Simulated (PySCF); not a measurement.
Compound: C5H9F3N2.
Atom-mapped SMILES: `[CH3:1][CH2:2][CH2:3][NH:4]/[N:5]=[CH:6]/[C:7]([F:8])([F:9])[F:10]` (hydrogens: H11, H12, H13 on C1; H14, H15 on C2; H16, H17 on C3; H18 on N4; H19 on C6)

The same species was optimised twice, with GFN2-xTB and with PBE0-D3(BJ)/def2-SVP (PySCF), and the same property calculations (PySCF, gas phase) were run on both structures.

| coordinate | GFN2-xTB | PBE0-D3(BJ)/def2-SVP | change |
| --- | --- | --- | --- |
| N4–N5 (Å) | 1.300 | 1.310 | +0.010 |
| C7–F10 (Å) | 1.335 | 1.326 | -0.009 |
| C7–F8 (Å) | 1.353 | 1.344 | -0.009 |
| C2–C3 (Å) | 1.532 | 1.525 | -0.007 |
| C7–F9 (Å) | 1.348 | 1.343 | -0.005 |
| C6–C7 (Å) | 1.488 | 1.492 | +0.004 |
| N5=C6 (Å) | 1.273 | 1.277 | +0.004 |
| C1–C2 (Å) | 1.523 | 1.520 | -0.003 |
| C3–N4 (Å) | 1.440 | 1.442 | +0.002 |
| C2–C3–N4 (°) | 112.6 | 114.5 | +1.9 |
| C1–C2–C3 (°) | 111.2 | 112.6 | +1.4 |
| N4–N5–C6 (°) | 123.0 | 121.5 | -1.5 |
| F8–C7–F10 (°) | 106.4 | 107.8 | +1.4 |
| C6–C7–F8 (°) | 112.5 | 111.3 | -1.2 |
| F9–C7–F10 (°) | 106.8 | 108.0 | +1.2 |
| C6–C7–F10 (°) | 113.8 | 112.8 | -1.0 |
| C6–C7–F9 (°) | 111.5 | 110.6 | -0.9 |
| C1–C2–C3–N4 (°) | 180 | 179 | -1 |
| C2–C3–N4–N5 (°) | -95 | -79 | +16 |
| C3–N4–N5–C6 (°) | 169 | 167 | -2 |
| N5–C6–C7–F8 (°) | -103 | -115 | -12 |

Rotational constants: A = 3410, B = 457.6, C = 445.4 MHz (GFN2-xTB) against A = 3238, B = 473.0, C = 455.2 MHz (PBE0-D3(BJ)/def2-SVP). Point groups within 0.08 Å: C1 and C1.

On the GFN2-xTB structure: HOMO (eV) -6.82 [PBE0/pcSseg-1]; LUMO (eV) -0.42 [PBE0/pcSseg-1]; dipole (D) 4.99 [PBE0/pcSseg-1]; GIAO shielding of C1 (ppm) 174.1 [PBE0/pcSseg-1]; GIAO shielding of C2 (ppm) 157.7 [PBE0/pcSseg-1]; GIAO shielding of C3 (ppm) 128.7 [PBE0/pcSseg-1]; GIAO shielding of N4 (ppm) 116.7 [PBE0/pcSseg-1]; GIAO shielding of N5 (ppm) -131.1 [PBE0/pcSseg-1]; GIAO shielding of C6 (ppm) 71.1 [PBE0/pcSseg-1]; GIAO shielding of C7 (ppm) 55.4 [PBE0/pcSseg-1]; GIAO shielding of F8/F9/F10 (mean) (ppm) 251.6 [PBE0/pcSseg-1].

Task: What do these properties become on the PBE0-D3(BJ)/def2-SVP structure?

Result: 
```tsv
property	level	on GFN2-xTB	on PBE0-D3(BJ)/def2-SVP	change
HOMO (eV)	PBE0/pcSseg-1	-6.82	-6.81	+0.01
LUMO (eV)	PBE0/pcSseg-1	-0.42	-0.45	-0.03
dipole (D)	PBE0/pcSseg-1	4.99	4.56	-0.43
energy, GFN2-xTB geometry as zero (kcal/mol)	PBE0/pcSseg-1	0.0	-1.0	-1.0
GIAO shielding of C1 (ppm)	PBE0/pcSseg-1	174.1	172.1	-2.0
GIAO shielding of C2 (ppm)	PBE0/pcSseg-1	157.7	157.0	-0.7
GIAO shielding of C3 (ppm)	PBE0/pcSseg-1	128.7	129.8	+1.1
GIAO shielding of N4 (ppm)	PBE0/pcSseg-1	116.7	118.0	+1.3
GIAO shielding of N5 (ppm)	PBE0/pcSseg-1	-131.1	-133.1	-2.0
GIAO shielding of C6 (ppm)	PBE0/pcSseg-1	71.1	66.1	-5.0
GIAO shielding of C7 (ppm)	PBE0/pcSseg-1	55.4	57.6	+2.2
GIAO shielding of F8/F9/F10 (mean) (ppm)	PBE0/pcSseg-1	251.6	258.2	+6.6
```

The heavy atoms differ by 0.128 Å rms after alignment. Among bonds between heavy atoms N4–N5, C7–F8 and C7–F10 change most and about equally (-0.009 to +0.010 Å). Changes are differences of the printed values. Neither structure is proved a minimum here.

The values belong to the conformer `[CH3:1][CH2:2][CH2:3][NH:4]/[N:5]=[CH:6]/[C:7]([F:8])([F:9])[F:10]`: C1–C2–C3–N4 179°, C2–C3–N4–N5 -79°, C3–N4–N5–C6 167°, N5–C6–C7–F8 -115°.

Wall time of the runs with 19 atoms in the input: PBE0/pcSseg-1 NMR shielding (2 runs), 27 to 30 s each; PBE0-D3(BJ)/def2-SVP geometry optimisation, 3.3 min. They ran on one thread of AMD EPYC 9R45. The times give a sense of scale, and aren't a controlled comparison. The hosts were shared, so the times are rough.
